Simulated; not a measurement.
All-electron atom: Ho IV in [Kr] 4d10 4f10 5p6 5d2 (not the ground configuration).

Method: non-relativistic Kohn-Sham, TASK exchange with Perdew-Wang LDA correlation, spin-polarised, spherical densities, point nucleus; open shells are filled with parallel spins first (spin-orbit coupling, left out, can overturn this in heavy ions); meta-GGA in the generalised Kohn-Sham scheme; relativity is left out, which matters for an element this heavy; computed with a radial shooting solver on a logarithmic mesh with Libxc functionals.

Energy parts (hartree):
total: -12061.8232
kinetic: 12057.0154
electron-nucleus: -28589.8526
Hartree: 4726.9984
exchange-correlation: -255.9844

Orbitals (lengths in bohr, moments of r in powers of bohr; <r^-3> diverges for s and p1/2; r(90%) holds 90 % of the orbital's charge):
orbital  occ.  eigenvalue (hartree)  r(90%)  <r^-3>      <r^4>
1s up       1             -1907.716  0.0403       -  1.187e-06
1s down     1             -1907.716  0.0403       -  1.187e-06
2s up       1             -308.9289   0.148       -  0.0001983
2s down     1             -308.9201   0.148       -  0.0001983
2p up       3             -294.6049   0.132   10340  0.0001259
2p down     3             -294.5987   0.132   10340  0.0001259
3s up       1             -70.05900   0.361       -   0.007242
3s down     1             -69.93759   0.360       -   0.007217
3p up       3             -63.60000   0.353    2150   0.006573
3p down     3             -63.48845   0.353    2155   0.006547
3d up       5             -51.53276   0.325   369.9   0.004657
3d down     5             -51.44941   0.324   370.8   0.004630
4s up       1             -14.91873   0.798       -     0.1770
4s down     1             -14.72994   0.799       -     0.1776
4p up       3             -12.31904   0.825   478.5     0.2005
4p down     3             -12.12691   0.825   476.3     0.2014
4d up       5              -7.63816   0.894   70.00     0.2757
4d down     5              -7.43793   0.895   69.60     0.2782
4f up       7              -1.78362    1.23   11.43      1.112
4f down     3              -1.57350    1.25   11.29      1.195
5p up       3              -2.22645    2.12   70.64      8.683
5p down     3              -2.09286    2.12   69.20      8.776
5d up       2              -1.07782    2.80   6.708      26.26

The highest occupied level is 5d up at -29.329 eV. Virial ratio -V/T = 2.00040. Summed over all electrons, <r^2> = 37.62 bohr^2, which gives a Langevin (diamagnetic) susceptibility term of -29.8 x 10^-6 cm^3/mol. The spin density at the nucleus is -3.477 e/bohr^3 (1s 0.001, 2s -0.504, 3s -5.166, 4s 2.192). The electron density at the nucleus is 2.141e+05 e/bohr^3.

Empty levels of this run are not shown, since the potential may be unsettled where no density lies.

The calculation behind this took 0.28 s on one thread (processor not recorded).
